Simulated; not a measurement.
Coupled-cluster diagnostics for NiH2(PH3)2 (NiP2H8).

Geometry of the singlet (PBE-D4/def2-SVP):

```xyz
11

Ni    0.1947    0.6325    0.3900
H     0.1258    2.0299    1.0436
H     1.0032    1.6443    1.2310
P     1.5005   -0.9955    0.1578
H     1.1783   -2.1947   -0.5819
H     2.0149   -1.7126    1.2995
H     2.7963   -0.8389   -0.4575
P    -1.6816    0.4050   -0.5251
H    -2.1459    1.3315   -1.5293
H    -2.9022    0.4648    0.2422
H    -2.0840   -0.7662   -1.2703
```

Correlated methods freeze 15 core orbitals; core or outer-core shells of Ni are correlated, in sets that lack core-valence functions. In the singlet, H2 and H3 lie 0.98 Å apart (atoms count from 1), so these atoms are partly bonded to each other.

Q: Estimate the CCSD(T) correlation energy, the shares of MP2 and (T), T1 and the reference's ⟨S²⟩ for: charge 0, singlet, own geometry in def2-TZVP; and the rough time on 4 threads of Arm Neoverse V1 on a shared host.

A: 
| state | basis | correlation (eV) | MP2 share (%) | (T) share (%) | T1 | ⟨S²⟩ (pure) | wall time | remarks |
| --- | --- | --- | --- | --- | --- | --- | --- | --- |
| charge 0, singlet, own geometry | def2-TZVP | -31.999 | 110.0 | 4.7 | 0.033 | 0.00 (0.00) | 53 s | restricted SCF unstable |
Customary marks for T1 are 0.02 (closed shells), 0.045 (open shells) and about 0.05 (3d metals). T1 exceeds 0.02 in 1 of 1 rows and 0.045 in 0; the higher it lies, the less the single-reference result can be trusted.
